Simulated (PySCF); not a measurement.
**Vertical excitation energies**

Compound: [WH(CO)5]-, C5HO5W (charge -1 and singlet state).
Geometry (PBE0-D3(BJ)/def2-SVP, Å), atoms numbered from 1 in this order:
```
atom  x, y, z in Å
W1     0.0104   -0.0054    0.1196
H2    -0.0069   -0.0168    1.9538
C3     0.0164   -0.0040   -1.8997
O4     0.0164   -0.0090   -3.0622
C5     2.0530    0.0038    0.2808
O6     3.2010    0.0083    0.4084
C7    -2.0340   -0.0151    0.2599
O8    -3.1828   -0.0198    0.3772
C9     0.0019    2.0320    0.3267
O10   -0.0034    3.1741    0.4985
C11    0.0198   -2.0437    0.3126
O12    0.0238   -3.1873    0.4752
```

Computed, not measured: PySCF, TDDFT PBE0/def2-SVPD, vertical, gas phase, core orbitals frozen in the response, def2 core potentials past Kr. Spin–orbit coupling is left out.

Predict the UV-vis stick spectrum at this level.

```json
{"state": "S1", "E (eV)": "3.22", "λ (nm)": "385.3", "ν̃ (cm⁻¹)": "25950", "f": "0.0000", "main configurations (H = HOMO, L = LUMO)": "H→L/L+1 (≥56%), H-1→L/L+1 (≥40%)"}
{"state": "S2", "E (eV)": "3.28", "λ (nm)": "377.9", "ν̃ (cm⁻¹)": "26460", "f": "0.0000", "main configurations (H = HOMO, L = LUMO)": "H-1→L/L+1 (≥56%), H→L/L+1 (≥40%)"}
{"state": "S3", "E (eV)": "3.44", "λ (nm)": "360.7", "ν̃ (cm⁻¹)": "27720", "f": "0.0002", "main configurations (H = HOMO, L = LUMO)": "H→L/L+1 (≥65%), H-1→L/L+1 (≥32%)"}
{"state": "S4", "E (eV)": "3.48", "λ (nm)": "356.7", "ν̃ (cm⁻¹)": "28040", "f": "0.0059", "main configurations (H = HOMO, L = LUMO)": "H-1→L/L+1 (≥63%), H→L/L+1 (≥31%)"}
{"state": "S5", "E (eV)": "3.54", "λ (nm)": "350.6", "ν̃ (cm⁻¹)": "28520", "f": "0.0036", "main configurations (H = HOMO, L = LUMO)": "H→L+2 (78%), H-2→L/L+1 (21%)"}
{"state": "S6", "E (eV)": "3.55", "λ (nm)": "349.4", "ν̃ (cm⁻¹)": "28620", "f": "0.0034", "main configurations (H = HOMO, L = LUMO)": "H-1→L+2 (74%), H-2→L/L+1 (25%)"}
{"state": "S7", "E (eV)": "3.85", "λ (nm)": "322.2", "ν̃ (cm⁻¹)": "31040", "f": "0.0008", "main configurations (H = HOMO, L = LUMO)": "H→L+3 (66%), H-2→L/L+1 (≥27%)"}
{"state": "S8", "E (eV)": "3.87", "λ (nm)": "320.5", "ν̃ (cm⁻¹)": "31200", "f": "0.0011", "main configurations (H = HOMO, L = LUMO)": "H-1→L+3 (69%), H-2→L/L+1 (≥23%)"}
{"state": "S9", "E (eV)": "3.89", "λ (nm)": "318.8", "ν̃ (cm⁻¹)": "31370", "f": "0.0000", "main configurations (H = HOMO, L = LUMO)": "H-2→L+2 (98%)"}
```

Triplets (Tamm–Dancoff): T1 3.05 eV, H→L/L+1 (≥74%), H-1→L/L+1 (≥20%); T2 3.07 eV, H-1→L/L+1 (≥74%), H→L/L+1 (≥20%); T3 3.10 eV, H-1→L+2 (76%), H-1→L+3 (18%).

The lowest singlet comes at 385 nm (310 kJ/mol) in the visible; it is dark (f under 0.0005); its leading configuration is HOMO→LUMO/LUMO+1 (≥56%). The strongest level in the table is S4 at 3.48 eV (357 nm, f = 0.0059). For S1 the Löwdin share of tungsten is 48% in HOMO and at most 16% in LUMO+1; for S4 the Löwdin share of tungsten is 48% in HOMO-1 and at most 16% in LUMO+1. Of the 9 states listed, none reaches f = 0.01 and 4 stay under 0.0005. Weighted by f, the mean energy of these states is 3.56 eV. The listed states span 0.67 eV, and the widest gap between neighbours is 0.30 eV (S6 to S7). S1 lies in the visible range (380 to 750 nm), at 385 nm, dark in the vertical dipole picture (f under 0.0005); light of that wavelength is violet, and its complementary colour is yellow-green; a Tamm–Dancoff triplet lies at 406 nm, without intensity as long as spin–orbit coupling is left out. No detachment energy is given for this anion; states above it aren't bound, and a finite basis only mimics them. Orbitals of the list HOMO-3 to LUMO+2 that lie within 0.01 eV of each other are written together with a slash and their weights summed (≥ marks a lower bound); for degenerate orbitals outside that list single weights are arbitrary. The window holds the lowest 10 singlets. The highest level found (4.21 eV, f 0.0000 so far) is left out, since the window may have cut off a degenerate partner.

Timing: the TDDFT PBE0/def2-SVPD run behind this (12 atoms in its input) needed 95 s of wall time on one thread of Arm Neoverse V1, with a peak memory of 1.1 GiB. The host was shared with other jobs.
